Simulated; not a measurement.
Cd(vinyl)2 (C4H6Cd). Charge 0, multiplicity 3. Geometry PBE0-D4/def2-SVP, that of the neutral singlet; atoms count from 1.

```xyz
11

Cd   -0.1265   -0.1511   -0.4456
C     1.0004   -1.8946   -0.1591
C     2.1877   -1.9332    0.4614
H     0.6125   -2.8549   -0.5288
H     2.6760   -1.0414    0.8734
H     2.7463   -2.8700    0.5948
C    -1.2487    1.5992   -0.7079
C    -1.9818    2.1774    0.2536
H    -1.2505    2.0978   -1.6881
H    -2.0592    1.7735    1.2706
H    -2.5561    3.0973    0.0758
```

In the def2 sets Cd takes a core potential; there is no spin–orbit coupling. At PBE0-D4/def2-TZVP a singlet of charge 0 lies 4.05 eV below the triplet at the same geometry.

**Question.** Estimate the Mulliken populations from the PBE0/def2-TZVP orbitals of the program.

**Answer.** 
```csv
atom,charge (e),spin (α − β),d electrons
Cd1,0.50,0.09,9.90
C2,-0.32,1.03,–
C3,-0.32,1.04,–
H4,0.14,-0.05,–
H5,0.14,-0.05,–
H6,0.13,-0.05,–
C7,-0.30,-0.02,–
C8,-0.34,0.00,–
H9,0.13,0.00,–
H10,0.13,0.00,–
H11,0.12,0.00,–
```
Mulliken values and Mayer orders depend strongly on the basis.

**Question.** Where does the spin sit?

**Answer.** Summed by element: Cd 0.09, C 2.06, H -0.15, of 2 unpaired in all. Largest on single atoms: C3 1.04, C2 1.03, Cd1 0.09.

**Question.** And the Mayer bond orders between bonded heavy atoms (over 0.3)?

**Answer.** Cd1–C2 0.93 (2.10 Å); Cd1–C7 0.81 (2.10 Å); C2–C3 1.02 (1.34 Å); C7–C8 2.03 (1.34 Å).
